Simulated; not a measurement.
A set of 12 reactions (substitution), with CCSD(T)/CBS values in kJ/mol:

| reaction | ΔE |
| --- | --- |
| `C=[C](F)[GeH3]` + CH₃SH → `C=C(F)SC` + GeH₄ | 13.0 |
| `CCCCSCC` + H₂S → `CCCS` + `CCSC` | 11.6 |
| `CC(F)C[SiH3]` + H–F → `FC(F)C[SiH3]` + CH₄ | 12.3 |
| `CCCCC(=O)CC` + `C[O][Zn][OH]` → `C[O][Zn][O]C` + `CCCCC(C)=O` | 62.1 |
| `CC(O)SP` + `B[SeH]` → `B[Se]C(C)O` + `PS` | -0.5 |
| `BCC(C)F` + `SS` → `CC(F)SS` + `BC` | -1.6 |
| `C=C(F)/C=C/F` + H₂S → `C=C(F)S` + `C=CF` | 42.2 |
| `C[Si]1(Br)CO1` + `[OH][Ti]([F])([Cl])[SeH]` → `C[O][Ti]([F])([Cl])[SeH]` + `Br[SiH]1CO1` | 89.6 |
| `[SiH3]C[SiH](Cl)Cl` + `OCS` → `OCSC[SiH3]` + `Cl[SiH2]Cl` | 53.2 |
| `C=CC(C)F` + `C[N]=[W]([OH])(=[N]C)[O]C` → `C[N]=[W](=[N]C)([O]C)[O]C` + `C=CCF` | 69.9 |
| `FCC#CC(F)(F)F` + CH₃NH₂ → `CNC#CCF` + `FC(F)F` | -5.5 |
| `CCCCSCC` + `C=CS` → `C=CSCC` + `CCCCS` | -9.6 |

Computed with an electronic-structure code on PBE0-D4/def2-TZVP structures; ΔE is electronic, products minus reactants. CBS: MP2 limit from def2 TZ/QZ plus the TZ coupled-cluster correction, frozen cores. This one scheme is used for every species. Functionals use def2-TZVPP. B3LYP here is the variant with VWN-RPA as its local correlation; programs differ in this. Elements past krypton have def2 core potentials. For Br, Ge, Se, Ti, W outer-core shells are correlated without core-valence functions, which leaves a few kJ/mol of doubt a bond. Scalar relativity is left out up to krypton. Each species was taken in one conformer, which may not be the lowest.

Problem. Give the mean, mean absolute and largest difference (level minus CCSD(T)/CBS, kJ/mol) for: B3LYP-D4, ωB97X-V, ωB97M-V, PBE, r2SCAN, PBE0, B3LYP, SCS-MP2/def2-TZVPP, HF/def2-QZVPP, MP2/def2-QZVPP, SCS-MP2/def2-QZVPP, HF/CBS(def2), MP2/CBS(def2), CCSD/CBS(def2). (Estimate.)

Solution. The calculation gave: 
```json
{"level": "B3LYP-D4", "mean": "-6.1", "mean absolute": "6.4", "largest": "-15.2"}
{"level": "ωB97X-V", "mean": "-3.6", "mean absolute": "4.3", "largest": "-15.8"}
{"level": "ωB97M-V", "mean": "-2.0", "mean absolute": "3.6", "largest": "-13.6"}
{"level": "PBE", "mean": "-8.0", "mean absolute": "8.0", "largest": "-18.5"}
{"level": "r2SCAN", "mean": "-5.6", "mean absolute": "6.3", "largest": "-20.4"}
{"level": "PBE0", "mean": "-5.2", "mean absolute": "5.5", "largest": "-14.4"}
{"level": "B3LYP", "mean": "-7.8", "mean absolute": "7.9", "largest": "-22.4"}
{"level": "SCS-MP2/def2-TZVPP", "mean": "-1.6", "mean absolute": "1.9", "largest": "-6.6"}
{"level": "HF/def2-QZVPP", "mean": "-5.2", "mean absolute": "9.7", "largest": "-25.6"}
{"level": "MP2/def2-QZVPP", "mean": "0.4", "mean absolute": "2.3", "largest": "5.8"}
{"level": "SCS-MP2/def2-QZVPP", "mean": "-1.1", "mean absolute": "1.2", "largest": "-3.9"}
{"level": "HF/CBS(def2)", "mean": "-5.2", "mean absolute": "9.7", "largest": "-25.6"}
{"level": "MP2/CBS(def2)", "mean": "0.7", "mean absolute": "3.2", "largest": "7.1"}
{"level": "CCSD/CBS(def2)", "mean": "0.6", "mean absolute": "1.3", "largest": "4.1"}
```

The largest T1 diagnostic in the set is 0.023, for `[OH][Ti]([F])([Cl])[SeH]` (customary mark 0.02).

CCSD(T)/CBS is a level of theory with its own doubt, and the functionals carry their triple-zeta basis error, so these figures describe this set and don't rank the functionals.

Wall-clock times of runs on species here (2 to 22 atoms): PBE0-D4/def2-TZVPP single point (46 runs), 0.15 to 15 s each on 2 to 4 threads, plus one NVIDIA H100 GPU for 7 of the runs; wB97X-V/def2-TZVPP single point (46 runs), 0.4 to 17 s each on 2 to 4 threads, plus one NVIDIA H100 GPU for 7 of the runs; wB97M-V/def2-TZVPP single point (46 runs), 0.55 to 24 s each on 2 to 4 threads, plus one NVIDIA H100 GPU for 7 of the runs; MP2/def2-QZVPP single point (32 runs), 4.9 to 45 s each on 2 to 4 threads, plus one NVIDIA H100 GPU for 8 of the runs; PBE0-D4/def2-TZVP relaxation (46 runs), 0.6 s to 4 min each on 2 to 4 threads, plus one NVIDIA H100 GPU for 8 of the runs; PBE0-D4/def2-TZVP vibrational analysis (36 runs), 1.2 s to 4.7 min each on 2 to 4 threads. They ran on various AMD EPYC, Arm Neoverse and Intel Xeon processors (where recorded). Some hosts and some GPUs were shared, so the times are rough. The program was a development build.
